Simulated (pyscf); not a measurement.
HO–CH₂–AlH₂ → H₃C–O–AlH₂, a concerted two-bond exchange (singlet surface; Al–C, H–O broken, C–H, Al–O formed). PySCF, gas phase, ωB97X-D3(BJ)/def2-SVP geometries. MP2 and CC: frozen core, UHF for open shells. ΔMP2 is the change of the MP2 total energy from the triple- to the quadruple-zeta basis. Energies in kcal/mol from the reactant's lowest minimum found.

Small-basis levels: PySCF, no dispersion term, spherical d functions. AM1 to PM7: differences of heats of formation from MOPAC, which are fitted to 298 K values and so differ in kind from electronic energies by zero-point and thermal terms. GFN2-xTB: tblite. Cost: rough CPU time at the saddle relative to B3LYP/6-31G*, from one job on a shared machine.

| level | barrier | reaction energy | cost |
|---|---|---|---|
| HF/3-21G | 59.5 | -31.9 | 0.06 |
| MP2/6-31G* | 48.7 | -35.2 | 0.10 |
| BP86/6-31G* | 41.2 | -33.6 | 1 |
| B3LYP/STO-3G | 61.4 | -21.6 | 0.5 |
| B3LYP/3-21G | 45.4 | -32.3 | 0.7 |
| B3LYP/LANL2DZ | 49.9 | -33.0 | 0.7 |
| M06-2X/6-31G* | 47.3 | -33.9 | 3 |
| PBE/def2-SVP | 40.9 | -31.4 | 2 |
| GFN2-xTB | 37.8 | -46.0 | – |
| AM1 | 69.5 | -30.0 | – |
| PM3 | 56.3 | -20.4 | – |
| PM6 | 57.7 | -20.4 | – |
| CCSD(T)/def2-TZVPP + ΔMP2(QZVPP) | 47.1 | -32.2 | – |

Against the last row the barrier runs from -9.3 (GFN2-xTB) to +22.4 kcal/mol (AM1); M06-2X/6-31G* happens to lie closest here (0.2 kcal/mol apart). CCSD(T)/def2-TZVPP + ΔMP2(QZVPP) has limits of its own. On the product side the descent ends in a point that may be a rotor saddle (no frequency run), 2.1 kcal/mol over the lowest minimum found and 76.6 kcal/mol under the saddle at ωB97X-D3(BJ)/def2-TZVP. What is counted as formed (Al–O) is already present as a longer contact within the reactant molecule. HO–CH₂–AlH₂ is closed by a dative Al–O contact. HO–CH₂–AlH₂ lies 56.8 kcal/mol over its isomer H₃C–AlH–OH (electronic energy, ωB97M-D3(BJ)/def2-TZVP). H₃C–O–AlH₂ lies 24.5 kcal/mol over its isomer H₃C–AlH–OH (electronic energy, ωB97M-D3(BJ)/def2-TZVP). This is the saddle that the search found; another between the same sides may lie lower. The CCSD(T) − MP2 part came from the unnamed code, without density fitting, on the same reference.
